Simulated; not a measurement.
Species: Bk52+. Configuration: [Kr] 4d9. All-electron calculation, Dirac Kohn-Sham, PBE, spin-unpolarised, spherical densities, point nucleus; open shells are shared between the two j in proportion to 2j + 1. Program: a radial shooting solver on a logarithmic mesh with Libxc functionals.

Normalised radial functions P(r) = r R(r) (large component), r in bohr:

| r | 3d3/2 | 4p1/2 |
|---|---|---|
| 0.0005172 | 0.0001 | 0.0462 |
| 0.0006681 | 0.0002 | 0.0567 |
| 0.0008561 | 0.0003 | 0.0695 |
| 0.001106 | 0.0005 | 0.0862 |
| 0.001417 | 0.0008 | 0.1071 |
| 0.001831 | 0.0014 | 0.1348 |
| 0.002365 | 0.0025 | 0.1709 |
| 0.00303 | 0.0043 | 0.2165 |
| 0.003914 | 0.0077 | 0.2775 |
| 0.005056 | 0.0140 | 0.3563 |
| 0.006479 | 0.0248 | 0.4522 |
| 0.00837 | 0.0451 | 0.5725 |
| 0.01073 | 0.0800 | 0.7054 |
| 0.01385 | 0.1434 | 0.8455 |
| 0.0179 | 0.2527 | 0.9577 |
| 0.02293 | 0.4267 | 0.9901 |
| 0.02963 | 0.7069 | 0.8734 |
| 0.03827 | 1.1143 | 0.5325 |
| 0.04904 | 1.6273 | -0.0312 |
| 0.06335 | 2.2151 | -0.7476 |
| 0.08118 | 2.6983 | -1.2964 |
| 0.1049 | 2.8981 | -1.3081 |
| 0.1355 | 2.6273 | -0.4943 |
| 0.1736 | 1.9495 | 0.8460 |
| 0.2242 | 1.1008 | 2.0105 |
| 0.2873 | 0.4590 | 2.2079 |
| 0.3712 | 0.1221 | 1.4932 |
| 0.4794 | 0.0188 | 0.6154 |
| 0.6144 | 0.0016 | 0.1510 |
| 0.7936 | 0.0000 | 0.0176 |
| 1.025 | 0.0000 | 0.0008 |
| 1.314 | 0.0000 | 0.0000 |

3d3/2: eigenvalue -6871.7 eV, 0 radial nodes, <r> = 0.125 bohr, 90 % of the charge inside 0.193 bohr. 4p1/2: eigenvalue -3836.4 eV, 2 radial nodes at r = 0.0485, 0.149 bohr, <r> = 0.271 bohr, 90 % of the charge inside 0.390 bohr.

The run behind this took 0.1 s on one thread (processor not recorded).
